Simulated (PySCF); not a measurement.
Compound: C₇H₁₆BOP.
Atom-mapped SMILES: `[BH3-:1][P@+:2]1([C:3]([CH3:4])([CH3:5])[CH3:6])[CH:7]=[C:8]1[O:9][CH3:10]`

Cartesian coordinates in Å at the PBE0-D3(BJ)/def2-SVP level; atoms count from 1:
```
atom  x, y, z in Å
B1     0.664    2.276   -1.103
P2     0.199    0.922    0.173
C3    -1.150   -0.287   -0.289
C4    -2.449    0.517   -0.396
C5    -1.281   -1.380    0.764
C6    -0.781   -0.883   -1.649
C7     0.442    1.010    1.947
C8     1.332    0.227    1.360
O9     2.402   -0.492    1.600
C10    3.017   -1.089    0.468
H11    1.099    1.648   -2.062
H12   -0.375    2.870   -1.355
H13    1.506    2.950   -0.531
H14   -3.271   -0.144   -0.713
H15   -2.730    0.961    0.573
H16   -2.362    1.330   -1.132
H17   -1.531   -0.967    1.753
H18   -0.351   -1.961    0.871
H19   -2.083   -2.078    0.474
H20    0.161   -1.453   -1.601
H21   -1.573   -1.574   -1.979
H22   -0.664   -0.103   -2.416
H23    0.148    1.468    2.889
H24    3.925   -1.586    0.831
H25    3.282   -0.328   -0.281
H26    2.349   -1.837    0.011
```

Probes without a nucleus sit at each ring's centroid and 1 Å off its mean plane on both sides; NICS is minus the shielding there, NICSzz its component along the normal. Level: GIAO KT3/pcSseg-1 (PySCF, non-relativistic, gas phase) on the PBE0-D3(BJ)/def2-SVP geometry, one conformer.

Ring bond lengths (Å): P2–C7 1.793, C7–C8 1.324, C8–P2 1.782.

Q: Give the NICS values of each ring in ppm.

A: 
| ring | type | NICS(0) | NICS(1), two faces | NICS(1)zz, two faces | rms pucker (Å) | centre to ring atoms, mean (Å) |
| --- | --- | --- | --- | --- | --- | --- |
| P2–C7–C8 | 3-membered ring with P; formal bonds 1 double, 2 single | -24.9 | -7.5 / -6.5 | -13.8 / -11.7 | 0.00 | 0.94 |

Q: What can be read from them?

A: 
- P2–C7–C8: mean NICS(1)zz -12.8 ppm, shielded. P2 has four or more neighbours, and the NICS criterion for π rings isn't applied. NICS(0) lies 18 ppm below the mean NICS(1).

Q: What is the mean of the two in-plane components of NICS at the first NICS(1) probe listed for ring P2–C7–C8, 1 Å off the ring?

A: The isotropic value is a third of the trace: (3 × -7.5 − (-13.8))/2 = -4.3 ppm.

Q: What are the shieldings of the ring atoms and their hydrogens in the same run (means over atoms taken as equivalent)?

A: 
```
atoms                     environment  σ isotropic (ppm)  principal values of the symmetric part, first atom (ppm)
   P2  phosphorus bonded to B and 3 C              388.9                                       183.4, 238.8, 744.5
   C7                alkene CH carbon              104.8                                        28.7, 110.2, 175.6
   C8   vinylic carbon bearing oxygen               35.3                                         -62.0, 68.1, 99.6
  H23                vinylic hydrogen              25.59                                          23.0, 24.6, 29.1
```

Q: How do the values depend on the level or the medium?

A: 
```tsv
level	NICS(0), P2–C7–C8	mean NICS(1)zz, P2–C7–C8
KT3/pcSseg-1, gas	-24.9	-12.8
PBE0/pcSseg-1, gas	-25.3	-13.9
PBE0/pcSseg-1, IEF-PCM chloroform	-25.5	-14.2
PBE0/pcSseg-1, IEF-PCM dimethylsulfoxide	-25.5	-14.2
```

The geometry is the same throughout; the continuum's cavity takes Bondi-type radii × 1.2.

The run took 2.4 min on Arm Neoverse N1, one thread (shared host), and the process peaked at 0.96 GiB of memory. This is the whole shielding run at KT3/pcSseg-1, SCF included.
